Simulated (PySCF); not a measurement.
## Relative stability

The two ends of one reaction step of CH8OSi2, singlet (PBE0-D4/def2-TZVP).

A:

```csv
atom,x (Å),y (Å),z (Å)
Si1,-1.6029,-0.7307,0.3827
Si2,0.4024,-1.8159,-0.3233
H3,-1.3602,1.3449,-0.9696
O4,-1.0310,1.1207,-0.0930
C5,0.2842,1.6546,0.1259
H6,-1.0677,-0.4889,1.7866
H7,0.5411,-1.8309,-1.8141
H8,1.7240,-1.3289,0.1881
H9,0.2880,-3.2430,0.1041
H10,1.0011,1.2043,-0.5618
H11,0.2557,2.7388,0.0085
H12,0.5428,1.3917,1.1481
```

B:

```
atom    x (Å)    y (Å)    z (Å)
 Si1  -1.1559  -0.1397   0.0470
 Si2   0.3916  -1.8871   0.3268
  H3  -1.6230  -0.1527  -1.3724
  O4  -0.5244   1.3339   0.4267
  C5   0.5582   1.9004  -0.2732
  H6  -2.3231  -0.3259   0.9444
  H7   1.5726  -1.7047  -0.5627
  H8   0.8741  -1.9656   1.7328
  H9  -0.2583  -3.1798  -0.0262
 H10   0.3456   1.9841  -1.3456
 H11   0.7343   2.9013   0.1232
 H12   1.4741   1.3114  -0.1456
```

Computed with PySCF 2.14 with density fitting (its default auxiliary sets; JK sets also for MP2 and CCSD(T)) (basis: def2-TZVPP); correlated methods freeze the cores. B3LYP uses VWN-RPA correlation.

Task: Which structure is lower at CCSD(T), and by how much? (An estimate is asked for; the value comes from the calculation.)

Result: By the calculation: B, by 2.261 eV (electronic energy, against the other). By their contacts, A is CH₈OSi₂ ([CH3][OH][SiH][SiH3]) and B is CH₈OSi₂ ([CH3][O][SiH2][SiH3]).

All methods give the same order:

```csv
method,E(B) − E(A) (eV)
SPW92,-2.070
PBE-D4,-2.102
r2SCAN-D4,-2.336
PBE0-D4,-2.217
B3LYP-D4,-2.257
BHLYP-D4,-2.391
wB97M-V,-2.186
HF,-2.581
MP2,-2.373
CCSD,-2.303
CCSD(T),-2.261
```

T1 diagnostic: at most 0.013.

Labels in which every atom is bracketed show which atoms are joined, not bond orders.

For scale, one of the runs: CCSD(T)/def2-TZVPP, 258 basis functions, launched by `OMP_NUM_THREADS=4 python run.py`. Time: 31 min of wall clock on 4 CPU threads of an Intel Xeon; the host was shared. Peak host memory: 5.5 GiB.
